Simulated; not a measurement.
Reactions of `B[CH2][AlH][OH]`.

Isolated molecules relaxed with PBE0-D4/def2-TZVP; ΔE leaves out vibrations. CCSD(T)/CBS adds triple-zeta CCSD(T) − MP2 to the extrapolated MP2 energy (def2 sets, frozen cores). This one scheme is used for every species, atoms too. Double bonds are as drawn, so ΔE can hold a change between cis and trans. Functionals use def2-TZVPP. Open shells (•) are unrestricted, without spin–orbit coupling. Spin–orbit coupling would lower the free atoms: a little for Al, B, C, O. For Ge outer-core shells are correlated without core-valence functions, so the limit isn't a true one: a few kJ/mol of doubt a bond, and 10 to 20 or more in all where bonds break to atoms. Scalar relativity is left out up to krypton. One conformer a species, not always the lowest. Close contacts that the SMILES don't draw, and that count in the energies: F···Al 2.04 Å in `[OH][AlH][S]BF`.

```json
{"reaction": "`B[CH2][AlH][OH]` → Al• + B• + C• + 6 H• + O•", "ωB97X-V (kJ/mol)": "3565", "PBE0-D4 (kJ/mol)": "3544", "HF/CBS(def2) (kJ/mol)": "2707", "ωB97M-V (kJ/mol)": "3574"}
{"reaction": "`B[CH2][AlH][OH]` + `C#CS` → `[OH][AlH][C]#CS` + `BC`", "ωB97X-V (kJ/mol)": "-36", "PBE0-D4 (kJ/mol)": "-33", "HF/CBS(def2) (kJ/mol)": "-55", "ωB97M-V (kJ/mol)": "-32"}
{"reaction": "`B[CH2][AlH][OH]` + H₂ → `B[CH2][AlH2]` + H₂O", "ωB97X-V (kJ/mol)": "124", "PBE0-D4 (kJ/mol)": "120", "HF/CBS(def2) (kJ/mol)": "113", "ωB97M-V (kJ/mol)": "127"}
{"reaction": "`B[CH2][AlH][OH]` + CH₃OH → `CO[CH2][AlH][OH]` + BH₃", "ωB97X-V (kJ/mol)": "145", "PBE0-D4 (kJ/mol)": "158", "HF/CBS(def2) (kJ/mol)": "138", "ωB97M-V (kJ/mol)": "152"}
{"reaction": "`B[CH2][AlH][OH]` + H₂S → `[OH][AlH][SH]` + `BC`", "ωB97X-V (kJ/mol)": "-78", "PBE0-D4 (kJ/mol)": "-76", "HF/CBS(def2) (kJ/mol)": "-95", "ωB97M-V (kJ/mol)": "-75"}
{"reaction": "`B[CH2][AlH][OH]` + `C/N=C/O` → `BCO/C=N/C` + `[OH][AlH2]`", "ωB97X-V (kJ/mol)": "120", "PBE0-D4 (kJ/mol)": "132", "HF/CBS(def2) (kJ/mol)": "107", "ωB97M-V (kJ/mol)": "128"}
{"reaction": "`B[CH2][AlH][OH]` + `FBS` → `[OH][AlH][S]BF` + `BC`", "ωB97X-V (kJ/mol)": "-88", "PBE0-D4 (kJ/mol)": "-84", "HF/CBS(def2) (kJ/mol)": "-89", "ωB97M-V (kJ/mol)": "-87"}
{"reaction": "`B[CH2][AlH][OH]` → `OC[BH][AlH2]`", "ωB97X-V (kJ/mol)": "304", "PBE0-D4 (kJ/mol)": "302", "HF/CBS(def2) (kJ/mol)": "303", "ωB97M-V (kJ/mol)": "317"}
{"reaction": "`B[CH2][AlH][OH]` + `B1CN1` → `BB1CN1` + `[CH3][AlH][OH]`", "ωB97X-V (kJ/mol)": "38", "PBE0-D4 (kJ/mol)": "36", "HF/CBS(def2) (kJ/mol)": "35", "ωB97M-V (kJ/mol)": "43"}
{"reaction": "`B[CH2][AlH][OH]` + `[NH2][GeH3]` → `BC[NH][GeH3]` + `[OH][AlH2]`", "ωB97X-V (kJ/mol)": "128", "PBE0-D4 (kJ/mol)": "128", "HF/CBS(def2) (kJ/mol)": "137", "ωB97M-V (kJ/mol)": "132"}
```

(1) Give the CCSD(T)/CBS values in the same order. (Estimate.)

Largest T1 diagnostic: 0.018, for Al•.

Answers

(1) Computed: 3561, -35, 125, 155, -77, 131, -91, 319, 41, 135 kJ/mol.

Wall-clock times of runs on species here (2 to 14 atoms): PBE0-D4/def2-TZVPP single point (23 runs), 0.05 to 4.5 s each; B97M-V/def2-TZVPP single point (22 runs), 0.15 to 16 s each; wB97X-V/def2-TZVPP single point (23 runs), 0.15 to 12 s each; PBE0-D4/def2-TZVP relaxation (23 runs), 0.15 s to 1.7 min each; CCSD(T)/def2-TZVPP single point (23 runs), 0.1 s to 3.8 min each; PBE0-D4/def2-TZVP vibrational analysis (22 runs), 0.15 s to 2.9 min each. They ran on 2 to 4 threads of various Arm Neoverse and Intel Xeon processors (where recorded). Some hosts were shared, and the program was a development build.
